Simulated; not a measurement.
These are the eigenvalues of the occupied orbitals of an atom or ion with whole-number occupations (Ry). Calculated with a radial shooting solver on a logarithmic mesh with Libxc functionals: Dirac Kohn-Sham, PBEsol, spin-unpolarised, spherical densities, finite nucleus; Fermi nuclear charge, rms radius of each element as measured or else 0.836 A^(1/3) + 0.57 fm.

1s1/2: -13063.25
2s1/2: -2619.010
2p1/2: -2549.127
2p3/2: -1866.261
3s1/2: -696.1952
3p1/2: -662.1224
3p3/2: -498.0989
3d3/2: -444.4096
3d5/2: -415.4013
4s1/2: -195.6351
4p1/2: -179.1033
4p3/2: -132.8938
4d3/2: -107.0225
4d5/2: -99.33990
4f5/2: -65.32219
4f7/2: -63.08799
5s1/2: -49.34098
5p1/2: -42.06969
5p3/2: -29.10614
5d3/2: -18.47343
5d5/2: -16.60177
6s1/2: -8.43806
6p1/2: -5.91638
5f5/2: -4.22832
5f7/2: -3.85703
6p3/2: -3.36520
7s1/2: -0.60677
6d3/2: -0.60072
6d5/2: -0.42214

Which element is it, and in what charge state? The configuration may be excited. Open shells, if any, fill j = l - 1/2 first.

Answer. Z = 109, meitnerium, charge 0: Mt in [Rn] 5f13 6d8 7s2. The list shows which subshells hold electrons but not how many an open one holds; the 1s level, -6531.6 hartree, gives Z - s = 114.3 by -(Z - s)^2/2, which with screening and relativity narrows Z to a few neighbours, and the depths of the outer levels then fix element, charge and occupations together.

Timing: the calculation behind this took 0.11 s on one thread (processor not recorded).
